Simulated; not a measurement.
No15+, configuration [Hg] 5f6 6d1 (not the ground configuration).

All-electron calculation, non-relativistic Kohn-Sham, TPSS, spin-polarised, spherical densities, point nucleus; open shells are filled with parallel spins first (spin-orbit coupling, left out, can overturn this in heavy ions); meta-GGA in the generalised Kohn-Sham scheme; relativity is left out, which matters for an element this heavy. Program: a radial shooting solver on a logarithmic mesh with Libxc functionals.

Energy parts (eV):
part                       energy
total                  -890408.66
kinetic                 890264.17
electron-nucleus      -2086739.49
Hartree                 319766.20
exchange-correlation    -13699.53

Orbitals (lengths in bohr, moments of r in powers of bohr; r(max) is where P^2 peaks):
orbital,occ.,eigenvalue (eV),<1/r>,r(max)
1s down,1,-124828.0,101.5,0.009839
1s up,1,-124828.0,101.5,0.009839
2s up,1,-22352.21,24.16,0.05307
2s down,1,-22352.03,24.16,0.05307
2p up,3,-21705.55,24.21,0.04103
2p down,3,-21705.44,24.21,0.04103
3s up,1,-6049.271,9.607,0.1425
3s down,1,-6047.389,9.609,0.1425
3p up,3,-5726.628,9.576,0.1332
3p down,3,-5724.906,9.577,0.1332
3d up,5,-5125.761,9.538,0.1034
3d down,5,-5124.449,9.539,0.1034
4s up,1,-1826.529,4.450,0.3063
4s down,1,-1826.049,4.451,0.3063
4p up,3,-1671.942,4.379,0.3021
4p down,3,-1671.347,4.379,0.3022
4d up,5,-1383.119,4.244,0.2883
4d down,5,-1382.232,4.244,0.2884
4f up,7,-979.8611,4.045,0.2396
4f down,7,-978.2933,4.045,0.2398
5s up,1,-627.7965,2.163,0.6099
5s down,1,-622.1721,2.168,0.6087
5p up,3,-562.7817,2.084,0.6221
5p down,3,-556.9617,2.089,0.6207
5d up,5,-445.8650,1.920,0.6489
5d down,5,-439.7012,1.924,0.6469
5f up,6,-299.1023,1.627,0.7060
5f down,0,-292.6466,1.628,0.7039
6s up,1,-282.2481,1.116,1.169
6s down,1,-276.9632,1.107,1.172
6d up,1,-212.3567,0.9559,1.344
6d down,0,-208.1681,0.9424,1.353

The highest occupied level is 6d up at -212.36 eV. The configuration is held as typed, so some empty levels lie below it. The spin density at the nucleus is -3.220 e/bohr^3 (1s 0.011, 2s -0.832, 3s -2.620, 4s 0.027, 5s -3.953, 6s 4.147). The electron density at the nucleus is 7.69e+05 e/bohr^3. Virial ratio -V/T = 2.00016.

Time and hardware: the run behind this took 0.24 s on one thread (processor not recorded).
